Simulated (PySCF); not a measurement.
Species: C5H10P2.
Cartesian coordinates in Å at the GFN2-xTB level; atoms count from 1:
```
atom  x, y, z in Å
C1     3.6712    0.8834    0.1581
C2     2.4091    0.2179    0.3833
C3     1.3656   -0.3700    0.5185
P4    -0.1956   -1.0961    0.8747
C5    -1.0564   -0.6204   -0.7137
P6    -1.4206    1.2001   -0.5935
C7    -2.8858    1.1091    0.5266
H8     4.4020    0.1795   -0.2409
H9     3.5366    1.6967   -0.5548
H10    4.0475    1.2933    1.0954
H11    0.1605   -2.3858    0.4387
H12   -1.9780   -1.2001   -0.8225
H13   -0.4003   -0.8026   -1.5685
H14   -2.1571    1.2518   -1.7876
H15   -2.5453    0.8190    1.5206
H16   -3.6201    0.3897    0.1668
H17   -3.3404    2.0961    0.5888
```

The calculation used PySCF 2.14.0, density-fitted response routines, TDDFT CAM-B3LYP/def2-SVPD, vertical, gas phase, core orbitals frozen in the response.

Transition dipole moments from the ground state, in atomic units and in the frame of the coordinates above (overall signs are arbitrary), for the states with f of 0.002 or more among the lowest 7:

```json
{"state": "S1", "E (eV)": "5.383", "μx": "-0.185", "μy": "0.190", "μz": "-0.131"}
{"state": "S2", "E (eV)": "5.967", "μx": "0.026", "μy": "0.324", "μz": "-0.214"}
{"state": "S3", "E (eV)": "6.081", "μx": "0.374", "μy": "0.036", "μz": "0.337"}
{"state": "S4", "E (eV)": "6.373", "μx": "0.035", "μy": "0.183", "μz": "-0.110"}
{"state": "S5", "E (eV)": "6.437", "μx": "0.490", "μy": "-0.306", "μz": "-0.057"}
{"state": "S6", "E (eV)": "6.539", "μx": "0.287", "μy": "-0.298", "μz": "-0.265"}
{"state": "S7", "E (eV)": "6.793", "μx": "0.722", "μy": "0.256", "μz": "0.075"}
```

Question: What oscillator strength does each state have?

Answer: f = (2/3) ΔE |μ|² with ΔE in hartree (27.2114 eV).

| state | \|μ\|² (au) | \|μ\| (D) | f |
| --- | --- | --- | --- |
| S1 | 0.088 | 0.75 | 0.012 |
| S2 | 0.152 | 0.99 | 0.022 |
| S3 | 0.255 | 1.28 | 0.038 |
| S4 | 0.047 | 0.55 | 0.007 |
| S5 | 0.337 | 1.48 | 0.053 |
| S6 | 0.241 | 1.25 | 0.039 |
| S7 | 0.593 | 1.96 | 0.099 |

Question: What angle do the transition dipoles of S1 and S3 make?

Answer: |cos θ| = |μa·μb| / (|μa| |μb|) = 0.71, so θ ≈ 44° (taken between 0 and 90°, since the signs are arbitrary).

Question: How is the summed strength of these states shared among x, y and z?

Answer: (2/3) Σ ΔE μα² gives 0.164 for x, 0.066 for y and 0.040 for z, 0.270 in all.

Question: What peak molar absorption coefficient would the strongest computed level give as a lone Gaussian band 0.5 eV wide at half height?

Answer: ε(max) = 2.175×10⁸ f / FWHM, with the width in cm⁻¹. S7: 2.175×10⁸ × 0.0987 / 4033 ≈ 5300 L mol⁻¹ cm⁻¹.

On an Arm Neoverse V1 with one thread, no GPU (shared host), this took 48 s wall and 1.1 GiB of memory at its peak.

One conformer stands for the species.
